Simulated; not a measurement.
Program: an electronic-structure code.

Input file:

```yaml
crystal:
  periodic: [false, false, false]
  atoms:
    - { symbol: Ge, position_ang: [0.166693, 0.015995, 0.155258] }
    - { symbol: H, position_ang: [0.594866, 0.447531, 1.559686] }
    - { symbol: F, position_ang: [1.623289, 0.011981, -0.809557] }
    - { symbol: F, position_ang: [-0.828188, 1.103852, -0.799565] }
    - { symbol: F, position_ang: [-0.370567, -1.638134, -0.089307] }
    - { symbol: O, position_ang: [-2.006572, -0.063569, 1.234727] }
    - { symbol: H, position_ang: [-2.447138, 0.476722, 0.546115] }
    - { symbol: H, position_ang: [-2.198384, -0.98408, 0.959544] }
basis:
  gaussian: { orbitals: def2-SVP }
hamiltonian:
  xc: pbe
  dispersion: d4
neb:
  order_check: false
  images: 8
  f_tol: 0.05
  max_iterations: 8
  climbing: false
  final_atoms:
    - { symbol: Ge, position_ang: [-0.53017792, -0.3066843, -0.4291116] }
    - { symbol: H, position_ang: [0.16826954, 1.17294599, 2.30268742] }
    - { symbol: F, position_ang: [0.98207581, -0.87131337, 0.18206712] }
    - { symbol: F, position_ang: [-0.32147495, 1.3690304, -0.78522637] }
    - { symbol: F, position_ang: [-0.85837466, -1.14066741, -1.91367194] }
    - { symbol: O, position_ang: [-1.8504714, -0.58387561, 0.69886559] }
    - { symbol: H, position_ang: [-2.5208851, -1.15702656, 0.27546246] }
    - { symbol: H, position_ang: [-0.53496231, 0.88788886, 2.42582832] }
  initial_path:
    images:
      - { positions_ang: [[0.166693, 0.015995, 0.155258], [0.594866, 0.447531, 1.559686], [1.623289, 0.011981, -0.809557], [-0.828188, 1.103852, -0.799565], [-0.370567, -1.638134, -0.089307], [-2.006572, -0.063569, 1.234727], [-2.447138, 0.476722, 0.546115], [-2.198384, -0.98408, 0.959544]] }
      - { positions_ang: [[0.12652045, 0.00327175, 0.11342114], [0.47806175, 0.36677905, 1.62664838], [1.60558114, -0.01749137, -0.77575526], [-0.82106065, 1.14976152, -0.76616498], [-0.47971738, -1.59063514, -0.17286081], [-1.9934235, -0.03733714, 1.11600362], [-2.46598647, 0.23817724, 0.46833494], [-1.91597634, -0.74222791, 1.14727397]] }
      - { positions_ang: [[0.0863479, -0.0094515, 0.07158428], [0.3612575, 0.28602709, 1.69361077], [1.58787328, -0.04696374, -0.74195351], [-0.8139333, 1.19567103, -0.73276497], [-0.58886776, -1.54313628, -0.25641462], [-1.98027499, -0.01110528, 0.99728024], [-2.48483494, -0.00036752, 0.39055487], [-1.63356869, -0.50037581, 1.33500394]] }
      - { positions_ang: [[0.04617536, -0.02217474, 0.02974742], [0.24445324, 0.20527514, 1.76057315], [1.57016542, -0.07643611, -0.70815177], [-0.80680596, 1.24158055, -0.69936495], [-0.69801814, -1.49563742, -0.33996843], [-1.96712649, 0.01512659, 0.87855686], [-2.50368342, -0.23891229, 0.31277481], [-1.35116103, -0.25852372, 1.52273391]] }
      - { positions_ang: [[0.00600281, -0.03489799, -0.01208944], [0.12764899, 0.12452318, 1.82753554], [1.55245756, -0.10590848, -0.67435003], [-0.79967861, 1.28749006, -0.66596493], [-0.80716851, -1.44813855, -0.42352224], [-1.95397798, 0.04135845, 0.75983348], [-2.52253189, -0.47745705, 0.23499474], [-1.06875337, -0.01667162, 1.71046388]] }
      - { positions_ang: [[-0.07142729, -0.07075125, -0.0770194], [0.08024938, 0.20512485, 1.91009125], [1.48121165, -0.2040523, -0.56416957], [-0.74337716, 1.31695433, -0.66437175], [-0.86136936, -1.39286449, -0.62622946], [-1.93663347, -0.0164534, 0.70029332], [-2.53072601, -0.65898467, 0.20492224], [-0.88392874, 0.19132492, 1.87338436]] }
      - { positions_ang: [[-0.18611495, -0.12973451, -0.16504245], [0.10225442, 0.44708014, 2.00824029], [1.35642769, -0.37086756, -0.3776104], [-0.63790161, 1.32997335, -0.69458541], [-0.86062069, -1.32981522, -0.94809008], [-1.91509295, -0.15830895, 0.69993639], [-2.52826579, -0.78349514, 0.22255729], [-0.79668713, 0.3654659, 2.01149535]] }
      - { positions_ang: [[-0.30080261, -0.18871778, -0.2530655], [0.12425946, 0.68903542, 2.10638933], [1.23164373, -0.53768283, -0.19105123], [-0.53242605, 1.34299236, -0.72479906], [-0.85987201, -1.26676595, -1.2699507], [-1.89355244, -0.3001645, 0.69957946], [-2.52580556, -0.90800561, 0.24019235], [-0.70944552, 0.53960689, 2.14960634]] }
      - { positions_ang: [[-0.41549026, -0.24770104, -0.34108855], [0.1462645, 0.93099071, 2.20453838], [1.10685977, -0.7044981, -0.00449205], [-0.4269505, 1.35601138, -0.75501272], [-0.85912334, -1.20371668, -1.59181132], [-1.87201192, -0.44202006, 0.69922253], [-2.52334533, -1.03251609, 0.25782741], [-0.62220391, 0.71374787, 2.28771733]] }
      - { positions_ang: [[-0.53017792, -0.3066843, -0.4291116], [0.16826954, 1.17294599, 2.30268742], [0.98207581, -0.87131337, 0.18206712], [-0.32147495, 1.3690304, -0.78522637], [-0.85837466, -1.14066741, -1.91367194], [-1.8504714, -0.58387561, 0.69886559], [-2.5208851, -1.15702656, 0.27546246], [-0.53496231, 0.88788886, 2.42582832]] }
  n_images: 5
```

Launched with:

```bash
$ dft run input.yaml --threads 2 --pin off --max-ram 3072MiB --backend cpu --events-out ev --progress --plain --runs-dir out
```

**Question.** What happens when this is run?

**Answer.** The input was rejected before any iteration.

```
Error: YAML parse error: error: line 44 column 3: unknown field `n_images`, expected one of images, spring, climbing, order_check, relax_end_points, f_tol, exx_force_gate, max_iterations, max_displacement, density_extrapolation, optimiser, initial_path, freeze_fraction, magnetization_jump, magnetization_bend, levels_near_fermi, parallel_images, constraints, final_atoms
  --> <input>:44:3
   |
42 |       - { positions_ang: [[-0.41549026, -0.24770104, -0.34108855], …
43 |       - { positions_ang: [[-0.53017792, -0.3066843, -0.4291116], [0…
44 |   n_images: 5
   |   ^ unknown field `n_images`, expected one of images, spring, climbing, order_check, relax_end_points, f_tol, exx_force_gate, max_iterations, max_displacement, density_extrapolation, optimiser, initial_path, freeze_fraction, magnetization_jump, magnetization_bend, levels_near_fermi, parallel_images, constraints, final_atoms
```

Timing: the PBE-D4/def2-SVP path search behind this (8 atoms in its input) lasted 0.02 s of wall time on 2 threads of Arm Neoverse V2. The host was shared with other jobs. The program was a development build.
